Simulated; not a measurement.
Reaction (formal exchange of groups at the Si–C bond): `BCN[SiH2]C` + `CCCS` → `BCN[SiH3]` + `CCCCS`

Gas-phase electronic energies from the program, PBE0-D4/def2-TZVP geometries. CCSD(T)/CBS is the MP2 limit (def2-TZVPP, def2-QZVPP) plus CCSD(T) − MP2 in def2-TZVPP, frozen cores. DFT in def2-TZVPP. One conformer a species, not always the lowest.

`BCN[SiH2]C`:

```xyz
15

B     1.153   -0.412   -2.496
C     0.507   -0.555   -1.101
N    -0.214    0.573   -0.562
Si   -1.157    0.527    0.874
C    -0.114    0.144    2.375
H     0.979    0.559   -3.178
H     1.814   -1.316   -2.919
H    -0.134   -1.457   -1.221
H     1.287   -0.906   -0.405
H    -0.386    1.305   -1.231
H    -1.796    1.866    0.988
H    -2.235   -0.510    0.807
H     0.660    0.901    2.519
H    -0.736    0.110    3.273
H     0.374   -0.829    2.276
```

`CCCS`:

```xyz
12

C    -0.692   -1.056   -0.483
C     0.222   -0.517    0.602
C     0.839    0.832    0.274
S    -0.331    2.213    0.163
H    -0.168   -1.130   -1.441
H    -1.563   -0.411   -0.623
H    -1.060   -2.052   -0.229
H     1.042   -1.225    0.773
H    -0.327   -0.438    1.545
H     1.529    1.135    1.065
H     1.418    0.786   -0.652
H    -0.909    1.863   -0.995
```

`BCN[SiH3]`:

Z-matrix (Å, degrees):
```
C
N 1 1.443
B 1 1.545 2 118.2
H 1 1.112 2 112.6 3 -120.0
H 1 1.103 2 111.3 3 125.4
Si 2 1.713 1 124.6 3 177.4
H 2 1.006 1 114.5 3 10.6
H 3 1.196 1 118.7 2 176.4
H 3 1.200 1 121.8 2 -5.5
H 6 1.486 2 107.3 1 178.2
H 6 1.490 2 110.5 1 58.0
H 6 1.494 2 113.5 1 -61.3
```

`CCCCS`:

Z-matrix (Å, degrees):
```
C
C 1 1.519
H 1 1.093 2 111.1
H 1 1.093 2 111.1 3 -119.6
H 1 1.092 2 111.5 3 120.2
C 2 1.521 1 112.7 3 59.7
H 2 1.096 1 109.7 3 -178.3
H 2 1.096 1 109.7 3 -62.2
C 6 1.516 2 112.6 1 179.6
H 6 1.095 2 110.1 1 -58.4
H 6 1.096 2 109.5 1 58.0
S 9 1.811 6 114.4 2 177.5
H 9 1.094 6 110.5 2 60.2
H 9 1.093 6 111.2 2 -58.3
H 12 1.343 9 96.7 6 62.1
```

| level | ΔE (eV) |
| --- | --- |
| PBE0-D4 | 0.49 |
| MP2/def2-QZVPP | 0.48 |

**Question.** What does CCSD(T)/CBS give? (Best estimate.)

**Answer.** The calculation gave: +0.47 eV. The listed levels differ from it by 0.02, 0.01 eV.

Largest T1 diagnostic among the species: 0.011.

The D4 term adds +0.03 eV with B3LYP and +0.02 eV with PBE0; it sums over pairs of atoms, weighted by their polarisabilities, and B3LYP, whose exchange is more repulsive, gets the larger term. In def2-TZVPP, CCSD(T) changes the Hartree–Fock value by +0.07 eV (the triples alone add +0.01 eV) and MP2 changes it by +0.09 eV.

B3LYP here is the variant with VWN-RPA as its local correlation; programs differ in this.

CCSD(T)/CBS has its own doubt, a few kJ/mol and more with outer-core shells, so smaller differences from it don't rank the levels.

Wall times of runs on species here (12 to 15 atoms): PBE0-D4/def2-TZVPP single point (4 runs), 2.4 to 4.6 s each; MP2/def2-QZVPP single point (4 runs), 21 to 45 s each; PBE0-D4/def2-TZVP relaxation (4 runs), 14 s to 2.6 min each; PBE0-D4/def2-TZVP vibrational analysis (2 runs), 1.8 to 4.7 min each; CCSD(T)/def2-TZVPP single point (4 runs), 72 s to 18 min each. They ran on 2 to 4 threads of various Arm Neoverse and Intel Xeon processors. The hosts were shared, so the times are rough. The program was a development build.
